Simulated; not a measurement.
`BC1O[AsH][SiH2]1` + `N=C(F)S` → `B/N=C(/F)S` + `C1O[AsH][SiH2]1`  (ligand exchange at a B–C bond)

Computed with an electronic-structure code on PBE0-D4/def2-TZVP structures; ΔE is electronic, products minus reactants. CCSD(T)/CBS is the MP2 limit (def2-TZVPP, def2-QZVPP) plus CCSD(T) − MP2 in def2-TZVPP, frozen cores. For As outer-core shells are correlated without core-valence functions, which leaves a few kJ/mol of doubt a bond. Scalar relativity is left out up to krypton. One conformer a species, not always the lowest.

`BC1O[AsH][SiH2]1`:

```xyz
11

B    -0.475   -1.057   -1.003
C    -0.990   -0.125    0.057
O    -1.260    1.252   -0.169
As    0.120    2.219    0.536
Si    0.814   -0.033    0.879
H    -0.391   -2.216   -0.702
H    -0.030   -0.659   -2.040
H    -1.627   -0.531    0.851
H     0.980    2.265   -0.737
H     0.889   -0.605    2.247
H     1.972   -0.510    0.081
```

`N=C(F)S`:

Cartesian coordinates in Å:
```
N 0.491 1.155 -0.088
C -0.381 0.336 0.247
F -1.470 0.772 0.877
S -0.545 -1.412 0.079
H 1.280 0.732 -0.561
H 0.625 -1.582 -0.555
```

`B/N=C(/F)S`:

Cartesian coordinates in Å:
```
B 1.489 -0.522 0.885
N 0.455 -0.100 0.095
C -0.519 0.263 -0.550
F -0.413 0.676 -1.822
S -2.167 0.309 0.048
H 2.076 0.282 1.549
H 1.780 -1.682 0.887
H -2.702 0.775 -1.091
```

`C1O[AsH][SiH2]1`:

```xyz
9

C     0.031    0.143    1.022
O     0.903    1.174    0.536
As    1.099    0.892   -1.263
Si   -0.843   -0.313   -0.607
H     0.615   -0.702    1.413
H    -0.581    0.538    1.838
H     1.930   -0.403   -1.154
H    -2.114    0.422   -0.848
H    -1.039   -1.751   -0.937
```

```csv
species,CCSD(T)/def2-TZVPP energy (Eh)
`BC1O[AsH][SiH2]1`,-2665.02760
`N=C(F)S`,-591.36233
`B/N=C(/F)S`,-616.76472
`C1O[AsH][SiH2]1`,-2639.65842
```

Q: Work out ΔE.

A: ΔE = (-616.76472) + (-2639.65842) − (-2665.02760) − (-591.36233) = -0.03321 Eh = -87.2 kJ/mol. CCSD(T)/CBS gives -87.4 kJ/mol.

Largest T1 diagnostic among the species: 0.015.

The D4 term adds +5.7 kJ/mol with B3LYP and +2.9 kJ/mol with PBE0; it sums over pairs of atoms, weighted by their polarisabilities, and B3LYP, whose exchange is more repulsive, gets the larger term. In def2-TZVPP, CCSD(T) changes the Hartree–Fock value by +19.8 kJ/mol (the triples alone add +3.4 kJ/mol) and MP2 changes it by +17.4 kJ/mol.

B3LYP here is the variant with VWN-RPA as its local correlation; programs differ in this.

Wall times of runs on species here (6 to 11 atoms): PBE0-D4/def2-TZVPP single point (4 runs), 1.2 to 2.8 s each on 2 to 4 threads; MP2/def2-QZVPP single point (4 runs), 7 to 28 s each on 2 to 4 threads; PBE0-D4/def2-TZVP relaxation (4 runs), 11 to 40 s each on 2 to 4 threads; PBE0-D4/def2-TZVP vibrational analysis (2 runs), 33 s to 1.8 min each on 2 threads; CCSD(T)/def2-TZVPP single point (4 runs), 12 s to 2.1 min each on 2 to 4 threads. They ran on various Arm Neoverse and Intel Xeon processors (where recorded). Some hosts were shared, so the times are rough. The program was a development build.
